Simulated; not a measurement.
A nudged elastic band was laid between two geometries of ClHS₂Si (5 atoms, charge 0, multiplicity 1).

Method: RKS PBE-D4/def2-SVP.

- movable images: 9
- climbing image: yes
- spring: 5.0 eV/Å²
- optimiser: quadratic models (default)
- start path: through a guess of the saddle point
- force threshold: 0.05 eV/Å
- iteration limit: 60
- end points: relaxed

Image 0:

```xyz
5
Properties=species:S:1:pos:R:3
Cl 1.360 -0.134 1.698
Si 0.014 0.257 0.188
S -1.250 -1.293 -0.500
S 0.407 -0.461 -1.762
H -0.532 1.630 0.376
```

Image 10:

```xyz
5
Properties=species:S:1:pos:R:3
Cl 1.766 -0.853 1.621
Si -0.088 0.146 1.289
S -1.021 -1.125 -0.368
S 0.149 0.429 -1.181
H -0.807 1.402 -1.362
```

Question: What changes between the two ends?

Answer: Bonds broken: Si2–H5. Bonds formed: S4–H5.

Question: What energy profile does the band end with?

Answer: The run converged. The highest image is number 5 of 0 to 10, 1.47 eV above the first end and 0.71 eV above the last; the last end lies 0.76 eV above the first. A vibrational analysis at the climbing image gives one clearly imaginary mode, 683i cm⁻¹: a first-order saddle point. The orbitals stay closed-shell, which can raise the energy where a bond breaks towards radicals; this wasn't checked here.

| image | path coordinate (Å) | energy (eV) | Si2–H5 (Å) | S4–H5 (Å) |
| --- | --- | --- | --- | --- |
| 0 | 0.00 | 0.00 | 1.49 | 3.13 |
| 1 | 0.27 | 0.10 | 1.48 | 2.90 |
| 2 | 0.54 | 0.43 | 1.48 | 2.62 |
| 3 | 0.81 | 0.92 | 1.49 | 2.35 |
| 4 | 1.07 | 1.32 | 1.52 | 2.09 |
| 5 | 1.34 | 1.47 | 1.61 | 1.82 |
| 6 | 1.65 | 1.33 | 1.86 | 1.50 |
| 7 | 1.97 | 1.17 | 2.18 | 1.40 |
| 8 | 2.28 | 0.99 | 2.47 | 1.38 |
| 9 | 2.59 | 0.83 | 2.75 | 1.37 |
| 10 | 2.90 | 0.76 | 3.02 | 1.38 |

Question: What is the geometry of the highest image?

Answer: 
```xyz
5
Properties=species:S:1:pos:R:3
Cl 1.502 -0.300 1.749
Si -0.274 0.232 0.791
S -1.060 -1.310 -0.523
S 0.117 0.051 -1.623
H -0.286 1.327 -0.394
```

Question: What are the harmonic wavenumbers there?

Answer: 683i, 122, 168, 268, 431, 519, 558, 758, 1647 cm⁻¹.

The band took 7 iterations and about 80 core-seconds.

Time of the run: 81 s on 1 thread of Intel(R) Xeon(R) 6975P-C (Granite Rapids), with other jobs on the host, peak memory 0.16 GiB.
